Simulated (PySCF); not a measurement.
H$_{2}$F$_{4}$Ga$_{2}$, singlet, at the geometry of the source list. Base run: DF-HF/def2-SVP (PySCF).

PySCF was given this input:
```python
from pyscf import gto, scf

mol = gto.M(
    atom='''
Ga    1.26510000    0.00000000    0.00000000
Ga   -1.26510000    0.00000000   -0.00000000
H    -0.00000000    1.33270000   -0.00000000
F     2.08290000   -0.00000000    1.52740000
F     2.08290000   -0.00000000   -1.52740000
H    -0.00000000   -1.33270000   -0.00000000
F    -2.08290000   -0.00000000    1.52740000
F    -2.08290000   -0.00000000   -1.52740000
''',
    basis='def2-svp',
    verbose=4,
    symmetry=True,
)

mf = scf.RHF(mol)
mf = mf.density_fit(auxbasis='def2-universal-jkfit')
mf.kernel()
mf.analyze()
```

Variants of this job, named by their change:

```json
[
 {"change": "base", "ΔE vs base (mEh)": "0.000", "point group used": "D2h", "SCF cycles": "10", "outcome": "converged"},
 {"change": "irrep_nelec = Ag:24 B1g:4 B2g:8 B3g:16 Au:4 B1u:22 B2u:14 B3u:8", "ΔE vs base (mEh)": "1279.8", "point group used": "D2h", "SCF cycles": "12", "outcome": "converged"},
 {"change": "symmetry = off", "ΔE vs base (mEh)": "0.000", "point group used": "C1", "SCF cycles": "10", "outcome": "converged"},
 {"change": "irrep_nelec = Ag:26 B1g:4 B2g:8 B3g:14 Au:4 B1u:20 B2u:14 B3u:10", "ΔE vs base (mEh)": "-", "point group used": "-", "SCF cycles": "50", "outcome": "not converged"},
 {"change": "irrep_nelec = Ag:26 B1g:4 B2g:8 B3g:14 Au:4 B1u:22 B2u:12 B3u:10", "ΔE vs base (mEh)": "-", "point group used": "-", "SCF cycles": "50", "outcome": "not converged"},
 {"change": "symmetry_subgroup = C2v", "ΔE vs base (mEh)": "0.000", "point group used": "C2v", "SCF cycles": "10", "outcome": "converged"},
 {"change": "symmetry_subgroup = D2", "ΔE vs base (mEh)": "-", "point group used": "-", "SCF cycles": "-", "outcome": "input refused"},
 {"change": "irrep_nelec = Ag:24 B1g:4 B2g:8 B3g:14 Au:6 B1u:20 B2u:14 B3u:10", "ΔE vs base (mEh)": "2131.4", "point group used": "D2h", "SCF cycles": "11", "outcome": "converged"},
 {"change": "symmetry_subgroup = C2h", "ΔE vs base (mEh)": "0.000", "point group used": "C2h", "SCF cycles": "10", "outcome": "converged"}
]
```

- symmetry_subgroup = D2: ended with `pyscf.lib.exceptions.PointGroupSymmetryError: D2 not in Ablien subgroup of D2h`
